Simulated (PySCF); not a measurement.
This PySCF input asks for the NMR shieldings of SMILES F[C@@H]1[C@](/C=N\[H])([AlH2-][NH3+])CC1, C$_{5}$H$_{12}$AlFN$_{2}$; the geometry comes from GFN2-xTB.

```python
import basis_set_exchange as bse
import numpy as np
from pyscf import gto, dft
from pyscf.prop import nmr

atoms = """
N     0.405207    2.452924    0.973268
C     0.177523    1.249089    1.299889
C    -0.305830    0.172758    0.442425
Al    0.808409   -0.170788   -1.309507
N     2.586471   -0.459511   -0.315727
C    -1.052956   -1.028595    1.058784
C    -2.146306   -0.846949   -0.004305
C    -1.499396    0.449490   -0.452326
F    -1.071197    0.394223   -1.835221
H     0.172607    2.655179   -0.002406
H     0.435084    0.978864    2.325757
H     0.621475   -1.620135   -1.850324
H     1.385153    1.046484   -2.098855
H     2.840724    0.414515    0.141719
H     2.626654   -1.206836    0.373120
H     3.277271   -0.648893   -1.035014
H    -0.532905   -1.986867    1.018205
H    -1.403360   -0.853941    2.076742
H    -3.168069   -0.756549    0.359903
H    -2.102136   -1.597851   -0.792408
H    -2.063342    1.380333   -0.374191
"""
names = dict.fromkeys(["N", "C", "Al", "F", "H"], "pcSseg-1")
basis = {el: gto.basis.parse(bse.get_basis(n, elements=[el], fmt="nwchem")) for el, n in names.items()}
mol = gto.M(atom=atoms, basis=basis, charge=0, verbose=0)
mf = dft.RKS(mol, xc="PBE0")
mf.grids.level = 2
mf.grids.alignment = dft.numint.BLKSIZE   # the property module wants whole blocks of grid points
mf.conv_tol = 1e-9
mf.kernel()

calc = nmr.RKS(mf)   # GIAO
C = mf.mo_coeff
Co = C[:, mf.mo_occ > 0]
resp = mf.gen_response(singlet=True, hermi=2)
def vind(x):   # induced exchange potential for any number of trial vectors
    d = np.einsum("pi,xij,qj->xpq", C, 2 * x.reshape(-1, C.shape[1], Co.shape[1]), Co, optimize=True)
    return np.einsum("xpq,pi,qj->xij", resp(d - d.transpose(0, 2, 1)), C, Co, optimize=True).ravel()
mo1, _ = nmr.rhf.solve_mo1(calc, with_cphf=vind)
sigma = calc.kernel(mo1)
for i, s in enumerate(sigma):   # ppm
    print("%2d %-2s %9.2f" % (i, mol.atom_pure_symbol(i), np.trace(s) / 3))
```

Task: What does it print?

Result: 
```
 0 N     -52.94
 1 C       3.64
 2 C     131.75
 3 Al    449.76
 4 N     231.99
 5 C     166.38
 6 C     158.44
 7 C      72.51
 8 F     316.58
 9 H      22.07
10 H      23.76
11 H      27.62
12 H      27.90
13 H      29.36
14 H      29.83
15 H      30.04
16 H      29.45
17 H      29.72
18 H      29.12
19 H      28.86
20 H      26.14
```

These numbers come from an equivalent density-fitted implementation of the same equations, which agrees with the script to about 0.01 ppm for H and up to a few tenths of a ppm for heavy atoms, so last digits may differ.

Size and cost of the density-fitted run: 220 basis functions, 2.7 min wall time on 1 thread of an Intel Xeon, shared host; peak memory 0.98 GiB.
